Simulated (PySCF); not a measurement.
Telling isomers of C₅H₉Cl₃Si apart by NMR

- shielding tensors at PBE0/pcSseg-1 (GIAO)
- geometry from GFN2-xTB
- code: PySCF 2.14
- no solvent, rapidly exchanging positions averaged, one computed conformer, no relativistic terms

δ = σ(ref) − σ, references computed at the same level: TMS for 1H, 13C. Where no couplings were computed, multiplicities follow the n + 1 count of equivalent neighbours, and m marks all less simple cases (inequivalent or close neighbours, rings, F or P nearby). Shifts are as computed. Against solution values, carbons near 30 ppm lie about +3 ppm off and those near 130 ppm about +5 ppm; carbons on Cl a further +6 ppm. Of 1309 compounds with measured shifts, 239 miss one by over three times the rms of a fit or turn the order of signals round; such compounds aren't used in these exercises. Carbons bonded to Cl come out too deshielded.

(1) Tabulate the signals of `C/C(=C(\[SiH3])CCl)C(Cl)Cl`, `C/C([SiH3])=C(/Cl)CC(Cl)Cl` and their relative energies.

(2) What is the quickest way to tell C/C(=C(\[SiH3])CCl)C(Cl)Cl from C/C([SiH3])=C(/Cl)CC(Cl)Cl?

Results:

(1) 
```tsv
SMILES	carbon types	δC	δH	E rel. (kcal/mol)
C/C(=C(\[SiH3])CCl)C(Cl)Cl	2×C 1×CH 1×CH2 1×CH3	163.5, 134.5, 83.3, 48.7, 22.6	7.11 (s, 1H), 4.27 (s, 3H), 4.22 (s, 2H), 2.19 (s, 3H)	3.5
C/C([SiH3])=C(/Cl)CC(Cl)Cl	2×C 1×CH 1×CH2 1×CH3	149.5, 141.6, 85.8, 53.0, 20.8	6.17 (t, 1H), 4.27 (s, 3H), 3.06 (d, 2H), 2.22 (s, 3H)	0.0
```

Energies are electronic energies at PBE0/pcSseg-1 on these geometries, without zero-point or thermal terms, each for the one conformer computed, which needn't be the lowest.

(2) Both give the same number of carbon signals, with the same numbers of each carbon type, so the positions decide. The first has a fully substituted alkene carbon (C) at 163.5 ppm, the second a fully substituted alkene carbon (C) at 149.5 ppm. In the proton spectra the most deshielded non-exchanging signals are 7.11 (s, 1H) and 6.17 (t, 1H).

Run times: of two timed runs behind this (PBE0/pcSseg-1 NMR shielding; inputs of 18 atoms), the shorter took 93 s of wall time and the longer 94 s, on one thread of Arm Neoverse N1. The hosts were shared with other jobs.
